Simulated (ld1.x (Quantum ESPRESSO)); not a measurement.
**Configuration tests for americium (Am) (TM)**

* Element: Am
* Generator: ld1.x (Quantum ESPRESSO) 7.5
* Type: norm-conserving Troullier–Martins (Kleinman–Bylander form)
* Functional: PBE
* Relativity: scalar-relativistic
* Frozen core: [Xe] 4f14 5d10 5f6
* Valence charge: 11
* Reference configuration: 6s2 6p6 6d1 7s0 7p0 (charge +2)
* Partial waves: 6p (bound): rc 2.30 bohr; 6d (bound): rc 3.10 bohr; 6f channel at -0.1 Ry: rc 3.30 bohr; 6s (bound): rc 1.30 bohr
* Local potential: the s channel
* Core correction: none

Energies are relative to the spin-unpolarised reference configuration 6s2 6p6 6d1 7s0 7p0; without spin polarisation the order of configurations can differ from experiment.

```tsv
valence configuration	charge	ΔE all-electron (eV)	error AE − PS (meV)
6s2 6p6 6d1 7s2 7p0	0	-19.675	+230
6s2 6p6 6d1 7s1 7p0	+1	-12.643	+124
6s2 6p6 6d0 7s0 7p0	+3	18.635	-47
6s2 6p6 6d0 7s2 7p1	0	-18.243	+338
6s1 6p6 6d1 7s2 7p0	+1	39.568	+141
6s2 6p6 6d1 7s1 7p1	0	-16.219	+179
6s2 6p6 6d1 7s0 7p2	0	-12.532	+141
```

The run behind this needed 5.1 s (wall time) on one thread (processor not recorded).
